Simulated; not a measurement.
Problem. The mean radii <r> (bohr) of the occupied orbitals of an atom or ion are listed with their occupations. Calculated with a radial shooting solver on a logarithmic mesh with Libxc functionals: scalar-relativistic Kohn-Sham, PBE, spin-unpolarised, spherical densities, point nucleus.

orbital  occ.      <r>
1s          2  0.01277
2s          2  0.05348
2p          6  0.05045
3s          2   0.1353
3p          6   0.1393
3d          9   0.1260

Name the element and its charge.

Solution. Z = 96, curium, charge +69: Cm69+ in [Ar] 3d9. The 1s radius gives Z: for a bare nucleus <r> = (2 gamma + 1)/(2Z) with gamma = sqrt(1 - (Z/c)^2), 0.01264 bohr for Z = 96, and screening makes it slightly larger (0.01277 here). The occupations add up to 27, and the charge is Z minus that.

Timing: the run behind this took 0.1 s of wall time on one thread (processor not recorded).
